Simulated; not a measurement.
Results of a calculation; reference values are marked as such.
All-electron atom: Mc0.875+ in [Rn] 5f14 6d10 7s1.125 7p3 (fractional occupations, a model configuration). Code: a radial shooting solver on a logarithmic mesh with Libxc functionals. Model: scalar-relativistic Kohn-Sham, PBE, spin-unpolarised, spherical densities, finite nucleus; Fermi nuclear charge, rms radius 6.1 fm (estimated from 0.836 A^(1/3) + 0.57 fm). Some entries of the table are withheld. Estimate them.

orbital   occ.  eigenvalue (hartree)  <r> (bohr)  <1/r> (bohr^-1)
1s           2             -7602.046    0.009300            201.2
2s           2             -1569.312     0.03910            47.48
2p           6             -1154.955     0.04012            32.56
3s           2             -423.8104      0.1025            16.76
3p           6             -313.7157      0.1131            12.76
3d          10             -250.6479      0.1048            11.41
4s           2             -123.1175      0.2186              (1)
4p           6             -87.54567         (2)            5.822
4d          10             -63.58350      0.2562            5.189
4f          14             -41.85164      0.2425            4.818
5s           2             -33.17959      0.4293            3.470
5p           6             -21.26126      0.5004            2.797
5d          10             -12.44017      0.5622            2.393
6s           2              -6.80275      0.8615            1.605
5f          14              -4.43388      0.6556            1.973
6p           6              -3.47370       1.076            1.230
6d          10              -1.10653       1.454           0.8890
7s       1.125              -0.96252       2.011           0.6397
7p           3              -0.39057       2.956           0.4228

Answer. 
(1) 4s <1/r> (bohr^-1): 7.304
(2) 4p <r> (bohr): 0.2478

Time and hardware: the calculation behind this needed 0.16 s of wall time on one thread (processor not recorded).
